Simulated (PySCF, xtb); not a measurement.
B(F)(Cl)2(NH3) (BCl₂FH₃N), SMILES ClB(Cl)F.N (of its parts, which are bonded in the computed structure), neutral, multiplicity 1.

GFN2-xTB in xtb 6.7.1 at its own geometry gives an orbital gap of 8.71 eV and a dipole moment of 6.70 D.

The structure is a stationary point at B3LYP-D3(BJ)/def2-SVP. The structure was generated by enumeration; whether it is a known compound was not checked.

What does PySCF with PBE/def2-TZVP give? (An estimate is asked for; the answer gives what the named calculation found.)

gap 5.61 eV (levels -6.73 and -1.13 eV), dipole 6.13 D.
